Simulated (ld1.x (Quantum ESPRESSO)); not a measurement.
**Logarithmic derivatives: Sb, PAW**

ld1.x (Quantum ESPRESSO) 7.5 input, shortened:

```
&input
   title='Sb', zed=51., rel=1, dft='PBE', iswitch=3,
   config='[Kr] 4d10 4f-2 5s1 5p4'
 /
 &inputp
   pseudotype=3, lpaw=.true., tm=.true., lloc=-1, rcloc=1.00,
   nlcc=.true., rcore=0.70,
   which_augfun='PSQ', rmatch_augfun_nc=.true.
 /
8
4S  1  0   2.00   0.00  1.05  1.30  0.0
5S  2  0   1.00   0.00  1.05  1.30  0.0
4P  2  1   6.00   0.00  1.15  1.30  0.0
5P  3  1   4.00   0.00  1.15  1.30  0.0
4D  3  2  10.00   0.00  1.15  1.30  0.0
4D  3  2   0.00  -1.70  1.15  1.30  0.0
4F  4  3  -2.00  -0.10  0.95  1.10  0.0
4F  4  3  -2.00   1.15  0.95  1.10  0.0
 &test
   configts(1)='4s2 4p6 4d10 5s1 5p4'
 /
```

The phase is arctan(r·u′/u) with u = r·R(r), unwrapped; energies in Ry, scanned from -13 to 5 Ry. A pole is an energy at which the radial function vanishes at the test radius. The pseudo phase is shifted by a multiple of π to meet the all-electron one at the reference energy, and phase errors are pseudo minus all-electron; the curves can meet again beyond the range given. Levels narrower than the energy grid can be missing from the lists of poles.

```
channel  radius (bohr)  reference energy (Ry)  poles, all-electron  poles, pseudo  unbroken range about the reference energy with phases within 0.05 rad  phase error 1 Ry above the reference energy (rad)
      s           1.40                  -1.00               -10.19   -10.19, 1.76                                                              below 1.5                                             -0.000
      p           1.40                  -0.40                -6.30          -6.30                                                        the whole range                                             +0.000
      d           1.40                  -2.57                -0.27          -0.27                                                        the whole range                                             -0.000
      f           1.40                  -0.10                 none           none                                                        the whole range                                             +0.000
```

The ghost test of this file was not conclusive. Its overlap operator is not positive definite in a basis up to 400 Ry (lowest eigenvalue p -0.01), so the file is unfit for use: the generalised eigenproblem breaks down once the basis is large enough, and its test numbers describe a broken file.

Phases in the f channel:

| E (Ry) | all-electron | pseudo |
| --- | --- | --- |
| -13.00 | 1.383 | 1.383 |
| -12.52 | 1.380 | 1.380 |
| -12.04 | 1.377 | 1.377 |
| -11.56 | 1.373 | 1.373 |
| -11.08 | 1.370 | 1.370 |
| -10.60 | 1.366 | 1.366 |
| -10.12 | 1.361 | 1.361 |
| -9.64 | 1.357 | 1.357 |
| -9.16 | 1.352 | 1.352 |
| -8.68 | 1.347 | 1.347 |
| -8.20 | 1.341 | 1.341 |
| -7.72 | 1.335 | 1.335 |
| -7.24 | 1.329 | 1.329 |
| -6.76 | 1.322 | 1.322 |
| -6.28 | 1.314 | 1.314 |
| -5.80 | 1.306 | 1.306 |
| -5.32 | 1.297 | 1.297 |
| -4.84 | 1.286 | 1.286 |
| -4.36 | 1.275 | 1.275 |
| -3.88 | 1.262 | 1.262 |
| -3.40 | 1.247 | 1.247 |
| -2.92 | 1.229 | 1.229 |
| -2.44 | 1.209 | 1.209 |
| -1.96 | 1.185 | 1.185 |
| -1.48 | 1.156 | 1.156 |
| -1.00 | 1.119 | 1.119 |
| -0.52 | 1.072 | 1.072 |
| -0.04 | 1.010 | 1.010 |
| 0.44 | 0.923 | 0.923 |
| 0.92 | 0.795 | 0.796 |
| 1.40 | 0.596 | 0.596 |
| 1.88 | 0.277 | 0.277 |
| 2.36 | -0.181 | -0.181 |
| 2.84 | -0.645 | -0.646 |
| 3.32 | -0.975 | -0.976 |
| 3.80 | -1.182 | -1.183 |
| 4.28 | -1.315 | -1.316 |
| 4.76 | -1.407 | -1.408 |

The run behind this took 2.6 s on one thread (processor not recorded).
